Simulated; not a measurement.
Reactions of AlFGeH4, SMILES `[F][GeH2][AlH2]`.

Program: an electronic-structure code. Geometries: PBE0-D4/def2-TZVP. ΔE: electronic, gas phase. CCSD(T)/CBS adds triple-zeta CCSD(T) − MP2 to the extrapolated MP2 energy (def2 sets, frozen cores). This one scheme is used for every species. Double bonds are as drawn, so ΔE can hold a change between cis and trans. DFT in def2-TZVPP. For As, Ge, Se outer-core shells are correlated without core-valence functions, which leaves a few kJ/mol of doubt a bond. Scalar relativity is left out up to krypton. One conformer a species, not always the lowest. Close contacts that the SMILES don't draw, and that count in the energies: Al···F 1.99 Å in `[F][Al]([F])[S][AlH2]`.

```
                                                                                       reaction  ωB97X-V (kJ/mol)  MP2/CBS(def2) (kJ/mol)  r2SCAN-D4 (kJ/mol)  CCSD(T)/CBS(def2) (kJ/mol)
                               `[F][GeH2][AlH2]` + `NB(Cl)CO` → `[NH2][AlH][GeH2][F]` + `OCBCl`                26                      19                  21                          22
                 `[F][GeH2][AlH2]` + `[F][Al]([F])[SH]` → `[F][Al]([F])[S][AlH2]` + `[F][GeH3]`              -127                    -138                -132                        -128
                                        `[F][GeH2][AlH2]` + GeH₄ → `[F][GeH2][GeH3]` + `[AlH3]`                -3                      -7                  -1                          -3
                           `[F][GeH2][AlH2]` + `NC[SiH2]N` → `NC[SiH2][NH][AlH2]` + `[F][GeH3]`               -84                     -93                 -83                         -86
                  `[F][GeH2][AlH2]` + `C[AsH]C[SiH3]` → `[F][GeH2][CH2][SiH3]` + `C[AsH][AlH2]`               -55                     -64                 -57                         -59
`[F][GeH2][AlH2]` + `C[O][Ge]([F])([Cl])[SeH]` → `C[O][GeH2][AlH2]` + `[F][Ge]([F])([Cl])[SeH]`                19                      19                  15                          19
                                `[F][GeH2][AlH2]` + `F/C=C\S` → `F/C=C/[S][AlH2]` + `[F][GeH3]`               -85                     -98                 -89                         -85
                      `[F][GeH2][AlH2]` + `N#CC(F)(F)F` → `[F][GeH2][C](F)(F)F` + `N#[C][AlH2]`               -75                     -82                 -69                         -76
                                           `[F][GeH2][AlH2]` + H₂S → `[F][GeH2][SH]` + `[AlH3]`               -32                     -37                 -30                         -29
              `[F][GeH2][AlH2]` + `C[SiH2]C[SiH2]F` → `C[SiH2][GeH2][F]` + `F[SiH2][CH2][AlH2]`                -1                      -4                  -3                          -2
```

Largest T1 diagnostic: 0.013, for `N#[C][AlH2]`.

Wall-clock times of runs on species here (3 to 14 atoms): PBE0-D4/def2-TZVPP single point (28 runs), 0.25 to 6 s each on 2 to 4 threads, plus one NVIDIA H100 GPU for one of the runs; wB97X-V/def2-TZVPP single point (28 runs), 0.45 to 14 s each on 2 to 4 threads, plus one NVIDIA H100 GPU for one of the runs; PBE0-D4/def2-TZVP relaxation (28 runs), 0.6 s to 3.1 min each on 2 to 4 threads, plus one NVIDIA H100 GPU for 2 of the runs; PBE0-D4/def2-TZVP vibrational analysis (20 runs), 2.9 s to 3.7 min each on 2 to 4 threads. They ran on various AMD EPYC, Arm Neoverse and Intel Xeon processors (where recorded). Some hosts and some GPUs were shared, so the times are rough. The program was a development build.
